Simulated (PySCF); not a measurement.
H$_{4}$Sn, charge +1, doublet, at a GFN2-xTB geometry (such geometries of metal compounds can be far from the true shape) (a state made from the parent by changing its charge; the spin is typed, not shown lowest) (core potentials on Sn). Base run: PySCF with BLYP/def2-SVP.

Here is a job for PySCF.
```python
from pyscf import gto, scf, dft

mol = gto.M(
    atom='''
Sn   -0.000000    0.000000    0.000000
H    -0.835561    1.270893   -0.834699
H    -0.209306   -1.210320   -1.225304
H    -0.186072   -1.062305    1.359021
H     1.230939    1.001732    0.700982
''',
    basis='def2-svp',
    ecp={'Sn': 'def2-svp'},
    charge=1,
    spin=1,
    verbose=4,
)

mf = dft.UKS(mol)
mf.xc = 'blyp'
mf.kernel()
mf.analyze()
```

Each row names what was changed in the base input (with any setting that the change needs).

| change | ΔE vs base (kcal/mol) | <S^2> | SCF cycles | outcome |
|---|---|---|---|---|
| base | 0.000 | 0.755 | 8 | converged |
| charge = 1; multiplicity = 4 | 136.7 | 3.753 | 16 | converged |
| charge = 3; multiplicity = 2 | - | - | 50 | not converged |
| charge = 0; multiplicity = 1 | ___ | 0.000 | 8 | converged |
| charge = 2; multiplicity = 3 | 420.0 | 2.014 | 37 | converged |
| charge = 2; multiplicity = 1 | 395.1 | 0.000 | 9 | converged |
| reference = restricted open-shell | 0.65 | 0.750 | 8 | converged |
| charge = 1; multiplicity = 6 | ___ | ___ | 9 | converged |
| charge = 3; multiplicity = 2; reference = restricted open-shell | - | - | 50 | not converged |

Question: Some entries are withheld; supply them.

Answer: 
- charge = 0; multiplicity = 1, ΔE vs base (kcal/mol): -221.8
- charge = 1; multiplicity = 6, ΔE vs base (kcal/mol): 276.9
- charge = 1; multiplicity = 6, <S^2>: 8.753

Open shells are given as the SCF converged; they aren't shown to be the lowest states, and a large step between rows can be another state.

All states are at the same geometry, so the differences are vertical. Another spin state of an ion may lie lower. Anions depend strongly on diffuse functions, and one that lies above the neutral species isn't bound at this level. A row whose <S^2> is well above S(S+1) is a mixture of spin states.
